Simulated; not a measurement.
**Molecular dynamics of ClH5SSn**

Input file:

```yaml
crystal:
  periodic: [false, false, false]
  atoms:
    - { symbol: Sn, position_ang: [-0.254619, 0.087127, -0.235891] }
    - { symbol: Cl, position_ang: [-0.138781, -0.365844, 2.596138] }
    - { symbol: H, position_ang: [1.406938, 0.066672, 0.122712] }
    - { symbol: H, position_ang: [-0.579622, 1.559624, -1.035561] }
    - { symbol: H, position_ang: [-0.681742, -1.317881, -1.097766] }
    - { symbol: S, position_ang: [-2.665809, 0.229648, 0.942757] }
    - { symbol: H, position_ang: [-2.967314, -1.064348, 0.749181] }
    - { symbol: H, position_ang: [-1.618753, -0.067799, 2.10613] }
basis:
  gaussian: { orbitals: def2-SVP }
hamiltonian:
  xc: { name: BHLYP }
md:
  timestep: 0.5
  n_steps: 200
  ensemble: nve
  temperature: 300.0
  initial_velocities: maxwell_boltzmann
  seed: 7643
```

Command:

```bash
$ dft run input.yaml --threads 2 --pin off --max-ram 3072MiB --backend cpu --events-out ev --progress --plain --runs-dir out
```

It starts at the highest image of a converged band. Of that band: A vibrational analysis at the climbing image gives 2 clearly imaginary modes (903i, 134i cm⁻¹): a point of higher order, so a lower path passes nearby.

Output, in part (one step line in 4, the closing report, with atoms numbered from 0):

```
md step     0: t =     0.00 fs  T =   300.0 K  F+E_penalty+E_count = -29260.50384115 eV  E_kin = 0.232668 eV  conserved = -29260.27117315 eV  (23 SCF iters)
md step     4: t =     2.00 fs  T =   274.2 K  F+E_penalty+E_count = -29260.48369524 eV  E_kin = 0.212662 eV  conserved = -29260.27103279 eV  (27 SCF iters)
md step     8: t =     4.00 fs  T =   232.3 K  F+E_penalty+E_count = -29260.45100944 eV  E_kin = 0.180165 eV  conserved = -29260.27084474 eV  (27 SCF iters)
md step    12: t =     6.00 fs  T =   230.3 K  F+E_penalty+E_count = -29260.44945281 eV  E_kin = 0.178623 eV  conserved = -29260.27082961 eV  (27 SCF iters)
md step    16: t =     8.00 fs  T =   274.0 K  F+E_penalty+E_count = -29260.48351648 eV  E_kin = 0.212510 eV  conserved = -29260.27100680 eV  (26 SCF iters)
md step    20: t =    10.00 fs  T =   312.2 K  F+E_penalty+E_count = -29260.51340488 eV  E_kin = 0.242102 eV  conserved = -29260.27130316 eV  (26 SCF iters)
md step    24: t =    12.00 fs  T =   279.1 K  F+E_penalty+E_count = -29260.48765582 eV  E_kin = 0.216479 eV  conserved = -29260.27117650 eV  (27 SCF iters)
md step    28: t =    14.00 fs  T =   258.4 K  F+E_penalty+E_count = -29260.47088538 eV  E_kin = 0.200416 eV  conserved = -29260.27046980 eV  (25 SCF iters)
md step    32: t =    16.00 fs  T =   394.9 K  F+E_penalty+E_count = -29260.57777518 eV  E_kin = 0.306231 eV  conserved = -29260.27154433 eV  (27 SCF iters)
md step    36: t =    18.00 fs  T =   446.8 K  F+E_penalty+E_count = -29260.61807803 eV  E_kin = 0.346542 eV  conserved = -29260.27153589 eV  (27 SCF iters)
md step    40: t =    20.00 fs  T =   392.9 K  F+E_penalty+E_count = -29260.57540382 eV  E_kin = 0.304700 eV  conserved = -29260.27070396 eV  (27 SCF iters)
md step    44: t =    22.00 fs  T =   456.5 K  F+E_penalty+E_count = -29260.62481791 eV  E_kin = 0.354062 eV  conserved = -29260.27075617 eV  (25 SCF iters)
md step    48: t =    24.00 fs  T =   614.3 K  F+E_penalty+E_count = -29260.74829163 eV  E_kin = 0.476431 eV  conserved = -29260.27186071 eV  (26 SCF iters)
md step    52: t =    26.00 fs  T =   613.9 K  F+E_penalty+E_count = -29260.74722532 eV  E_kin = 0.476123 eV  conserved = -29260.27110243 eV  (26 SCF iters)
md step    56: t =    28.00 fs  T =   648.8 K  F+E_penalty+E_count = -29260.77417643 eV  E_kin = 0.503215 eV  conserved = -29260.27096166 eV  (23 SCF iters)
md step    60: t =    30.00 fs  T =   755.8 K  F+E_penalty+E_count = -29260.85790403 eV  E_kin = 0.586177 eV  conserved = -29260.27172664 eV  (26 SCF iters)
md step    64: t =    32.00 fs  T =   748.9 K  F+E_penalty+E_count = -29260.85159564 eV  E_kin = 0.580782 eV  conserved = -29260.27081410 eV  (27 SCF iters)
md step    68: t =    34.00 fs  T =   831.9 K  F+E_penalty+E_count = -29260.91604540 eV  E_kin = 0.645159 eV  conserved = -29260.27088614 eV  (26 SCF iters)
md step    72: t =    36.00 fs  T =   984.7 K  F+E_penalty+E_count = -29261.03555782 eV  E_kin = 0.763731 eV  conserved = -29260.27182691 eV  (26 SCF iters)
md step    76: t =    38.00 fs  T =   998.8 K  F+E_penalty+E_count = -29261.04545358 eV  E_kin = 0.774599 eV  conserved = -29260.27085419 eV  (26 SCF iters)
md step    80: t =    40.00 fs  T =  1121.7 K  F+E_penalty+E_count = -29261.14084287 eV  E_kin = 0.869937 eV  conserved = -29260.27090573 eV  (26 SCF iters)
md step    84: t =    42.00 fs  T =  1332.7 K  F+E_penalty+E_count = -29261.30565431 eV  E_kin = 1.033626 eV  conserved = -29260.27202804 eV  (26 SCF iters)
md step    88: t =    44.00 fs  T =  1354.2 K  F+E_penalty+E_count = -29261.32118830 eV  E_kin = 1.050288 eV  conserved = -29260.27090022 eV  (26 SCF iters)
md step    92: t =    46.00 fs  T =  1444.7 K  F+E_penalty+E_count = -29261.39119571 eV  E_kin = 1.120471 eV  conserved = -29260.27072493 eV  (23 SCF iters)
md step    96: t =    48.00 fs  T =  1653.1 K  F+E_penalty+E_count = -29261.55397382 eV  E_kin = 1.282055 eV  conserved = -29260.27191842 eV  (25 SCF iters)
md step   100: t =    50.00 fs  T =  1700.2 K  F+E_penalty+E_count = -29261.58988251 eV  E_kin = 1.318610 eV  conserved = -29260.27127266 eV  (25 SCF iters)
md step   104: t =    52.00 fs  T =  1746.2 K  F+E_penalty+E_count = -29261.62539749 eV  E_kin = 1.354298 eV  conserved = -29260.27109998 eV  (26 SCF iters)
md step   108: t =    54.00 fs  T =  1827.9 K  F+E_penalty+E_count = -29261.68959727 eV  E_kin = 1.417667 eV  conserved = -29260.27193066 eV  (26 SCF iters)
md step   112: t =    56.00 fs  T =  1752.9 K  F+E_penalty+E_count = -29261.63035566 eV  E_kin = 1.359463 eV  conserved = -29260.27089273 eV  (26 SCF iters)
md step   116: t =    58.00 fs  T =  1754.3 K  F+E_penalty+E_count = -29261.63157509 eV  E_kin = 1.360549 eV  conserved = -29260.27102644 eV  (25 SCF iters)
md step   120: t =    60.00 fs  T =  1794.2 K  F+E_penalty+E_count = -29261.66365529 eV  E_kin = 1.391526 eV  conserved = -29260.27212927 eV  (25 SCF iters)
md step   124: t =    62.00 fs  T =  1621.0 K  F+E_penalty+E_count = -29261.52827613 eV  E_kin = 1.257207 eV  conserved = -29260.27106908 eV  (25 SCF iters)
md step   128: t =    64.00 fs  T =  1507.6 K  F+E_penalty+E_count = -29261.44012126 eV  E_kin = 1.169221 eV  conserved = -29260.27089980 eV  (25 SCF iters)
md step   132: t =    66.00 fs  T =  1492.8 K  F+E_penalty+E_count = -29261.42975825 eV  E_kin = 1.157728 eV  conserved = -29260.27203012 eV  (25 SCF iters)
md step   136: t =    68.00 fs  T =  1306.4 K  F+E_penalty+E_count = -29261.28408145 eV  E_kin = 1.013184 eV  conserved = -29260.27089771 eV  (23 SCF iters)
md step   140: t =    70.00 fs  T =  1208.4 K  F+E_penalty+E_count = -29261.20781022 eV  E_kin = 0.937183 eV  conserved = -29260.27062734 eV  (23 SCF iters)
md step   144: t =    72.00 fs  T =  1276.4 K  F+E_penalty+E_count = -29261.26153086 eV  E_kin = 0.989887 eV  conserved = -29260.27164365 eV  (29 SCF iters)
md step   148: t =    74.00 fs  T =  1278.3 K  F+E_penalty+E_count = -29261.26240613 eV  E_kin = 0.991365 eV  conserved = -29260.27104142 eV  (31 SCF iters)
md step   152: t =    76.00 fs  T =  1365.4 K  F+E_penalty+E_count = -29261.32992434 eV  E_kin = 1.058945 eV  conserved = -29260.27097946 eV  (30 SCF iters)
md step   156: t =    78.00 fs  T =  1534.3 K  F+E_penalty+E_count = -29261.46185106 eV  E_kin = 1.189930 eV  conserved = -29260.27192069 eV  (31 SCF iters)
md step   160: t =    80.00 fs  T =  1563.7 K  F+E_penalty+E_count = -29261.48352757 eV  E_kin = 1.212743 eV  conserved = -29260.27078418 eV  (31 SCF iters)
md step   164: t =    82.00 fs  T =  1704.5 K  F+E_penalty+E_count = -29261.59284591 eV  E_kin = 1.321949 eV  conserved = -29260.27089695 eV  (22 SCF iters)
md step   168: t =    84.00 fs  T =  1921.1 K  F+E_penalty+E_count = -29261.76207914 eV  E_kin = 1.489967 eV  conserved = -29260.27211207 eV  (30 SCF iters)
md step   172: t =    86.00 fs  T =  1921.7 K  F+E_penalty+E_count = -29261.76162640 eV  E_kin = 1.490373 eV  conserved = -29260.27125360 eV  (31 SCF iters)
md step   176: t =    88.00 fs  T =  1932.6 K  F+E_penalty+E_count = -29261.76974318 eV  E_kin = 1.498867 eV  conserved = -29260.27087579 eV  (31 SCF iters)
md step   180: t =    90.00 fs  T =  2033.5 K  F+E_penalty+E_count = -29261.84915023 eV  E_kin = 1.577138 eV  conserved = -29260.27201227 eV  (31 SCF iters)
md step   184: t =    92.00 fs  T =  1951.6 K  F+E_penalty+E_count = -29261.78463864 eV  E_kin = 1.513553 eV  conserved = -29260.27108595 eV  (32 SCF iters)
md step   188: t =    94.00 fs  T =  1883.4 K  F+E_penalty+E_count = -29261.73157579 eV  E_kin = 1.460686 eV  conserved = -29260.27088969 eV  (27 SCF iters)
md step   192: t =    96.00 fs  T =  1884.8 K  F+E_penalty+E_count = -29261.73348519 eV  E_kin = 1.461752 eV  conserved = -29260.27173292 eV  (27 SCF iters)
md step   196: t =    98.00 fs  T =  1761.8 K  F+E_penalty+E_count = -29261.63753307 eV  E_kin = 1.366384 eV  conserved = -29260.27114951 eV  (26 SCF iters)
md step   200: t =   100.00 fs  T =  1676.1 K  F+E_penalty+E_count = -29261.57083176 eV  E_kin = 1.299895 eV  conserved = -29260.27093671 eV  (22 SCF iters)
Total energy: -29261.57102245 eV, -1075.3429008697 hartree
Atom 0 at     0.019163     0.070812    -0.207020 Å, force    -0.256312    -0.745527     1.650126 eV/Å
Atom 1 at     0.207311    -0.431293     2.294710 Å, force    -0.099594     0.491420    -1.832360 eV/Å
Atom 2 at     1.412228    -0.589166    -0.906647 Å, force     0.086871    -0.021696     0.039780 eV/Å
Atom 3 at    -0.120890     1.729163    -0.454261 Å, force     0.087354     0.300235     0.152849 eV/Å
Atom 4 at    -1.436325    -0.696554    -0.633666 Å, force     0.185226    -0.052741    -0.028651 eV/Å
Atom 5 at    -3.969504     0.261765     1.158907 Å, force    -0.293315    -1.980198     0.372583 eV/Å
Atom 6 at    -3.384371     0.444674     2.342843 Å, force     0.132839     0.019489     0.145777 eV/Å
Atom 7 at    -3.860755     1.489808     0.822384 Å, force     0.156932     1.989018    -0.500104 eV/Å
Dipole moment:    -0.011706     0.353554    -0.588436 e Å
```

The run went to its last step. The conserved energy stayed within 0.14 meV per atom of its start (net change 0.029 meV per atom), so the integration is sound. The kinetic energy rose, since the run started high on the potential surface and went downhill. It ends in pieces (ClH3Sn + H2S), so much of that is their flight and rotation, not heat. A run of 0.1 ps of so small a system gives no equilibrium averages. The orbitals stay closed-shell, which can raise the energy where a bond breaks towards radicals; this wasn't checked here.

Between its relaxed ends the band would form Sn1–S6, Cl2–H8 and break Sn1–Cl2, S6–H8. These pairs go: Sn1–S6 2.69 → 4.22 Å, Cl2–H8 1.59 → 4.73 Å, Sn1–Cl2 2.87 → 2.56 Å, S6–H8 1.59 → 1.28 Å. In the last frame they stand as before the step (other bonds may differ from the relaxed reactants and products). It ends as ClH3Sn + H2S. Pairs count as bonded within 1.25 times the sum of covalent radii (0.12 Å more for H–H).

Last frame:

```xyz
8
Properties=species:S:1:pos:R:3
Sn 0.019 0.071 -0.207
Cl 0.207 -0.431 2.295
H 1.412 -0.589 -0.907
H -0.121 1.729 -0.454
H -1.436 -0.697 -0.634
S -3.970 0.262 1.159
H -3.384 0.445 2.343
H -3.861 1.490 0.822
```

Time of the run: 8.1 min on 2 threads of Arm Neoverse V1, on a shared host, peak memory 0.19 GiB.
